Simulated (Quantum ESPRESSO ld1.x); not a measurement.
Question: The mean radii <r> (bohr) of the occupied orbitals of an atom or ion are listed with their occupations. Calculated with ld1.x of Quantum ESPRESSO 7.5: Dirac Kohn-Sham, Engel-Vosko exchange with Perdew-Wang LDA correlation, spin-unpolarised, spherical densities, point nucleus.

orbital  occ.      <r>
1s1/2       2  0.01216
2s1/2       2  0.05020
2p1/2       2  0.04024
2p3/2       4  0.05149
3s1/2       2   0.1313
3p1/2       2   0.1229
3p3/2       4   0.1430
3d3/2       4   0.1227
3d5/2       6   0.1285
4s1/2       2   0.2834
4p1/2       2   0.2808
4p3/2       4   0.3192
4d3/2       4   0.3132
4d5/2       6   0.3242
4f5/2       6   0.3075
4f7/2       8   0.3128
5s1/2       2   0.5786
5p1/2       2   0.5972
5p3/2       4   0.6783
5d3/2       4   0.7438
5d5/2       6   0.7715
6s1/2       2    1.266
6p1/2       2    1.401
6p3/2       2    1.646
5f5/2       6    1.089
5f7/2       5    1.122
7s1/2       2    3.122
6f5/2       2    10.15

Name the element and its charge. Open shells, if any, fill j = l - 1/2 first.

Answer: Z = 99, einsteinium, charge 0: Es in [Hg] 5f11 6p4 7s2 6f2. The 1s radius gives Z: for a bare nucleus <r> = (2 gamma + 1)/(2Z) with gamma = sqrt(1 - (Z/c)^2), 0.01203 bohr for Z = 99, and screening makes it slightly larger (0.01216 here). The occupations add up to 99, and the charge is Z minus that.

The calculation behind this took 1.4 s on one thread (processor not recorded).
